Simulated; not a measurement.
Ts, 117 electrons, occupied as [Rn] 5f14 6d10 7s2 7p5 (a chosen configuration; the ground configuration is not known).

All-electron calculation, scalar-relativistic Kohn-Sham, PBE, spin-unpolarised, spherical densities, finite nucleus; Fermi nuclear charge, rms radius 6.13 fm (estimated from 0.836 A^(1/3) + 0.57 fm). Program: a radial shooting solver on a logarithmic mesh with Libxc functionals.

Energy parts (eV):
total: -1439173.59
kinetic: 1989037.89
electron-nucleus: -3910463.48
Hartree: 502483.14
exchange-correlation: -20231.14

Orbitals (lengths in bohr, moments of r in powers of bohr; r(max) is where P^2 peaks):
orbital  occ.  eigenvalue (eV)      <r^2>    r(max)
1s          2        -217276.7  0.0001193  0.004617
2s          2        -45274.11   0.001723   0.03127
2p          6        -32821.88   0.001900   0.02996
3s          2        -12277.96    0.01134   0.09150
3p          6        -8977.672    0.01422    0.1018
3d         10        -7161.979    0.01228   0.08482
4s          2        -3598.398    0.05058    0.2033
4p          6        -2532.989    0.06628    0.2319
4d         10        -1843.815    0.07172    0.2351
4f         14        -1228.706    0.06408    0.1973
5s          2        -985.0382     0.1918    0.4031
5p          6        -626.2980     0.2641    0.4684
5d         10        -370.6814     0.3345    0.5136
5f         14        -140.1866     0.4506    0.5554
6s          2        -206.0717     0.7506    0.7831
6p          6        -103.0917      1.171    0.9539
6d         10         -31.1905      2.065     1.179
7s          2         -24.5746      3.911     1.673
7p          5          -6.1598      9.317     2.372

The highest occupied level is 7p at -6.160 eV. The density falls to 0.001 e/bohr^3 at r = 4.85 bohr. The electron density at the nucleus is 6.518e+07 e/bohr^3 (large components only). Summed over all electrons, <r^2> = 97.56 bohr^2, which gives a Langevin (diamagnetic) susceptibility term of -77.3 x 10^-6 cm^3/mol.

Run time: the run behind this took 0.25 s of wall time on one thread (processor not recorded).
